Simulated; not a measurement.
Born–Oppenheimer molecular dynamics of CH$_{2}$BOSi (6 atoms, charge 0, multiplicity 2). It goes on from the last frame of an earlier run, with new velocities.

The calculation used UKS B3LYP-D4/def2-SVP.

- ensemble: NVT, Langevin thermostat
- time step: 0.5 fs
- steps asked: 248
- set temperature: 300 K
- friction: 0.02 /fs
- seed: 789074

First frame:

```xyz
6
Properties=species:S:1:pos:R:3
B 0.797 -2.166 1.466
C 0.387 -1.383 0.441
O 0.036 -0.631 -0.530
Si -0.725 0.956 -0.418
H -0.319 1.624 -1.730
H -0.073 1.491 0.798
```

Task: What does the run give?

Result: The run went to its last step.

```yaml
steps_done: 248
time_covered: 124 fs
mean_temperature_over_the_second_half: 285 K
spread_of_the_potential_energy_over_the_second_half: 5.6 meV per atom
mean_potential_energy_of_the_second_half_above_the_start: 6.1 meV per atom
```

A run of 0.12 ps of so small a system gives no equilibrium averages.

Task: What happens to the structure?

Result: The same pairs are bonded in the first frame and the last. Pairs count as bonded within 1.25 times the sum of covalent radii (0.12 Å more for H–H). Another seed would give other details.

Task: How do temperature and energy run in time?

Result: 
```tsv
time (fs)	T (K)	potential energy less start (eV)
0.0	250	0.000
4.0	142	0.011
8.0	175	0.014
12.0	136	0.017
16.0	120	0.025
20.0	198	0.018
24.0	177	-0.005
28.0	141	0.005
32.0	76	0.026
36.0	91	0.021
40.0	122	0.025
44.0	128	0.000
48.0	118	0.001
52.0	154	0.006
56.0	148	0.028
60.0	108	0.024
64.0	171	0.014
68.0	223	0.017
72.0	377	-0.005
76.0	289	0.025
80.0	307	0.020
84.0	237	0.051
88.0	269	0.051
92.0	292	0.068
96.0	356	0.031
100.0	274	0.074
104.0	404	-0.009
108.0	267	0.045
112.0	329	0.001
116.0	313	0.073
120.0	362	0.031
124.0	121	0.146
```

Time of the run: 31 min on 2 threads of Arm Neoverse N1 (shared host), peak memory 0.19 GiB.
